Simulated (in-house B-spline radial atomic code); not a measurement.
Whole-atom quantities along the 44-electron series, configuration [Kr] 4d8. Computed with a radial B-spline atomic code at the basis-set limit: non-relativistic Hartree-Fock, average of the configuration, point nuclei.

This level leaves out relativity, spin-orbit splitting included, which matters for heavy ions.

```
  ion    Z  E/Z² (Eh)  Σ<r²> (bohr²)  n(0)/Z³ (bohr⁻³)  Lamb diamagnetic shielding (ppm)  repulsion over attraction
Rn42+   86    -2.8074         2.9136            0.7202                           9512.92                   0.098985
Fr43+   87          ?              ?                 ?                                 ?                          ?
Ra44+   88    -2.8215         2.7359           0.72079                           9761.59                   0.097018
Ac45+   89    -2.8283         2.6531           0.72108                           9885.92                   0.096062
Th46+   90     -2.835         2.5741           0.72136                           10010.2                   0.095124
Pa47+   91    -2.8416         2.4987           0.72163                           10134.6                   0.094203
 U48+   92     -2.848         2.4265            0.7219                           10258.9                   0.093299
Np49+   93    -2.8543         2.3575           0.72217                           10383.2                   0.092411
Pu50+   94    -2.8605         2.2914           0.72243                           10507.5                   0.091539
Am51+   95    -2.8666         2.2281           0.72268                           10631.8                   0.090682
Cm52+   96    -2.8725         2.1674           0.72294                           10756.2                   0.089841
Bk53+   97          ?              ?                 ?                                 ?                          ?
Cf54+   98          ?              ?                 ?                                 ?                          ?
Es55+   99    -2.8898         1.9997           0.72366                           11129.1                   0.087405
Fm56+  100    -2.8953         1.9482           0.72389                           11253.4                   0.086621
```

Question: Fill in the row of Fr43+.

Answer: E/Z² (Eh): -2.8145; Σ<r²> (bohr²): 2.8226; n(0)/Z³ (bohr⁻³): 0.7205; Lamb diamagnetic shielding (ppm): 9637.26; repulsion over attraction: 0.097993.

Question: Fill in the row of Bk53+.

Answer: E/Z² (Eh): -2.8784; Σ<r²> (bohr²): 2.1092; n(0)/Z³ (bohr⁻³): 0.72318; Lamb diamagnetic shielding (ppm): 10880.5; repulsion over attraction: 0.089015.

Question: Fill in the row of Cf54+.

Answer: E/Z² (Eh): -2.8841; Σ<r²> (bohr²): 2.0534; n(0)/Z³ (bohr⁻³): 0.72342; Lamb diamagnetic shielding (ppm): 11004.8; repulsion over attraction: 0.088203.

Question: With what power of Z does the column «Σ<r²> (bohr²)» change over this range?

Answer: A fit of the logarithm of its size against log Z from Z = 86 to 100 has slope -2.67. Unscreened non-relativistic hydrogenic orbitals would give -2.

Time and hardware: 15 timed runs behind this needed 0.04 to 0.07 s of wall time each (median 0.07 s), on one thread (processor not recorded).
